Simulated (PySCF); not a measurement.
Simulated absorption spectrum

Species: C7H5BrF2.
Cartesian coordinates in Å at the PBE0-D3(BJ)/def2-SVP level; atoms count from 1:
```
atom  x, y, z in Å
F1     2.532   -1.390   -0.650
C2     2.171   -0.163   -0.217
F3     2.600    0.733   -1.133
C4     0.675   -0.079   -0.063
C5    -0.143   -1.042   -0.658
C6    -1.529   -0.970   -0.550
C7    -2.114    0.075    0.161
C8    -1.317    1.046    0.762
C9     0.069    0.965    0.645
Br10   1.116    2.304    1.473
H11    2.696    0.040    0.732
H12    0.331   -1.860   -1.203
H13   -2.152   -1.733   -1.022
H14   -3.200    0.140    0.254
H15   -1.763    1.868    1.323
```

Computed, not measured: TDDFT CAM-B3LYP/def2-SVPD, vertical, gas phase, core orbitals frozen in the response (PySCF 2.14.0, density-fitted response routines). Relativistic effects, spin–orbit coupling among them, are left out although an element past zinc is present.

Each state is given a Gaussian of 0.25 eV full width at half maximum, with ε(max) = 2.175×10⁸ f / Δν̃ (Δν̃ the width in cm⁻¹). The width is an assumption, not a result. The curve ends short of the highest state used, and states not computed would add to its high-energy end.

```json
{"E (eV)": "4.87", "ε (L mol⁻¹ cm⁻¹)": "2"}
{"E (eV)": "4.92", "ε (L mol⁻¹ cm⁻¹)": "8"}
{"E (eV)": "4.97", "ε (L mol⁻¹ cm⁻¹)": "31"}
{"E (eV)": "5.02", "ε (L mol⁻¹ cm⁻¹)": "95"}
{"E (eV)": "5.07", "ε (L mol⁻¹ cm⁻¹)": "235"}
{"E (eV)": "5.12", "ε (L mol⁻¹ cm⁻¹)": "463"}
{"E (eV)": "5.17", "ε (L mol⁻¹ cm⁻¹)": "730"}
{"E (eV)": "5.22", "ε (L mol⁻¹ cm⁻¹)": "923"}
{"E (eV)": "5.27", "ε (L mol⁻¹ cm⁻¹)": "935"}
{"E (eV)": "5.32", "ε (L mol⁻¹ cm⁻¹)": "759"}
{"E (eV)": "5.37", "ε (L mol⁻¹ cm⁻¹)": "494"}
{"E (eV)": "5.42", "ε (L mol⁻¹ cm⁻¹)": "262"}
{"E (eV)": "5.47", "ε (L mol⁻¹ cm⁻¹)": "137"}
{"E (eV)": "5.52", "ε (L mol⁻¹ cm⁻¹)": "168"}
{"E (eV)": "5.57", "ε (L mol⁻¹ cm⁻¹)": "474"}
{"E (eV)": "5.62", "ε (L mol⁻¹ cm⁻¹)": "1317"}
{"E (eV)": "5.67", "ε (L mol⁻¹ cm⁻¹)": "2993"}
{"E (eV)": "5.72", "ε (L mol⁻¹ cm⁻¹)": "5472"}
{"E (eV)": "5.77", "ε (L mol⁻¹ cm⁻¹)": "8041"}
{"E (eV)": "5.82", "ε (L mol⁻¹ cm⁻¹)": "9495"}
{"E (eV)": "5.87", "ε (L mol⁻¹ cm⁻¹)": "9008"}
{"E (eV)": "5.92", "ε (L mol⁻¹ cm⁻¹)": "6868"}
{"E (eV)": "5.97", "ε (L mol⁻¹ cm⁻¹)": "4207"}
{"E (eV)": "6.02", "ε (L mol⁻¹ cm⁻¹)": "2070"}
{"E (eV)": "6.07", "ε (L mol⁻¹ cm⁻¹)": "818"}
{"E (eV)": "6.12", "ε (L mol⁻¹ cm⁻¹)": "260"}
{"E (eV)": "6.17", "ε (L mol⁻¹ cm⁻¹)": "68"}
{"E (eV)": "6.22", "ε (L mol⁻¹ cm⁻¹)": "27"}
{"E (eV)": "6.27", "ε (L mol⁻¹ cm⁻¹)": "84"}
{"E (eV)": "6.32", "ε (L mol⁻¹ cm⁻¹)": "391"}
{"E (eV)": "6.37", "ε (L mol⁻¹ cm⁻¹)": "1517"}
{"E (eV)": "6.42", "ε (L mol⁻¹ cm⁻¹)": "4806"}
{"E (eV)": "6.47", "ε (L mol⁻¹ cm⁻¹)": "12460"}
{"E (eV)": "6.52", "ε (L mol⁻¹ cm⁻¹)": "26588"}
{"E (eV)": "6.57", "ε (L mol⁻¹ cm⁻¹)": "46941"}
{"E (eV)": "6.62", "ε (L mol⁻¹ cm⁻¹)": "68879"}
```

Q: Locate the maxima and give the states behind the curve.

A: 236 nm (5.25 eV), ε about 960, made up of S1 (100%); 213 nm (5.83 eV), ε about 9600, made up of S2 (45%) and S3 (55%) (ε in L mol⁻¹ cm⁻¹; maxima over ε = 5, shares over 10%). At its high-energy end, 6.62 eV, the curve is still rising (ε about 69000, from S4, S5 and S6). The states used: S1 5.25 eV (f 0.0089); S2 5.82 eV (f 0.040); S3 5.84 eV (f 0.049); S4 6.64 eV (f 0.317); S5 6.72 eV (f 0.364); S6 6.73 eV (f 0.160); S7 6.84 eV (f 0.072); S8 7.00 eV (f 0.0025); S9 7.19 eV (f 0.0089); S10 7.22 eV (f 0.027).

Q: What would ε be at 5.83 eV, the highest of these maxima, with half the width (0.125 eV)?

A: About 18700 L mol⁻¹ cm⁻¹ against 9560, a factor of about 1.96; a lone state at its own centre would give exactly 2.

Q: Coming from long wavelengths, where does ε first pass 100 L mol⁻¹ cm⁻¹?

A: At about 247 nm (5.02 eV), 0.22 eV below S1.

Q: On this curve, what absorbance would a 10⁻⁵ mol/L sample give at 193 nm over a 1 cm path?

A: 193 nm is 6.424 eV, where ε is about 5200 L mol⁻¹ cm⁻¹, so A = ε c l ≈ 0.052 (Beer–Lambert, with the gas-phase spectrum and the assumed width).

All these states lie below the vertical ionisation energy of 9.34 eV (ΔSCF).

One conformer stands for the species.

Cost: the TDDFT CAM-B3LYP/def2-SVPD run behind this (15 atoms in its input) took 11 min (wall time) on one thread (processor not recorded).
